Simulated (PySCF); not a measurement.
Al(H)(Me)2(PH3) (C₂H₁₀AlP), SMILES P.[CH3][AlH][CH3] (of its parts, which are bonded in the computed structure), neutral, multiplicity 1.

Coordinates come from a B3LYP-D3(BJ)/def2-SVP optimisation.

All values below come from B3LYP-D3(BJ)/def2-SVP (PySCF).

Frequencies are harmonic and unscaled.

```tsv
mode	ν (cm⁻¹)	IR (km/mol)	Raman (Å⁴/amu)	depolarisation	moving atoms (share of kinetic energy)
1	75	0.9	0.3	0.75	C 42 %, H 36 %, P 12 %, Al 10 %
2	90	0.0	0.0	–	H 97 %
3	99	0.5	0.3	0.58	H 56 %, C 22 %, P 12 %, Al 11 %
4	115	0.0	0.1	0.75	H 99 %
5	124	0.5	0.6	0.69	H 80 %, C 13 %
6	163	1.3	1.8	0.75	H 43 %, C 35 %, Al 20 %
7	210	5.5	0.1	0.53	Al 44 %, P 40 %, H 14 %
8	297	24.4	5.6	0.56	H 78 %, Al 11 %, P 9 %
9	328	0.2	12.4	0.75	H 82 %, P 15 %
10	509	24.8	2.8	0.75	H 95 %
11	528	21.7	8.2	0.38	H 74 %, C 22 %
12	568	47.2	18.3	0.06	C 42 %, H 40 %, Al 17 %
13	590	0.0	0.6	0.75	H 73 %, C 23 %
14	655	17.2	6.3	0.75	C 35 %, H 34 %, Al 31 %
15	714	335.0	2.0	0.46	H 72 %, C 18 %, Al 10 %
16	735	68.5	2.1	0.50	H 68 %, C 23 %, Al 9 %
17	764	197.9	4.2	0.75	H 75 %, Al 13 %, C 11 %
18	1004	45.9	37.3	0.45	H 92 %
19	1119	7.7	38.5	0.75	H 98 %
20	1120	12.2	37.7	0.75	H 98 %
21	1214	29.7	0.1	0.75	H 79 %, C 21 %
22	1216	7.2	3.1	0.08	H 80 %, C 19 %
23	1430	0.6	18.0	0.75	H 95 %
24	1433	0.3	2.1	0.75	H 95 %
25	1436	1.1	23.8	0.75	H 95 %
26	1439	0.8	4.4	0.71	H 96 %
27	1853	237.1	136.4	0.14	H 97 %
28	2435	30.0	305.8	0.01	H 98 %
29	2456	24.4	177.2	0.68	H 97 %
30	2460	23.9	188.9	0.75	H 96 %
31	3003	16.1	3.2	0.75	H 97 %
32	3003	7.5	266.7	0.00	H 97 %
33	3079	1.0	76.8	0.75	H 91 %, C 9 %
34	3079	29.2	177.3	0.73	H 91 %, C 9 %
35	3092	10.9	53.5	0.75	H 91 %, C 9 %
36	3092	28.2	111.3	0.75	H 91 %, C 9 %
```
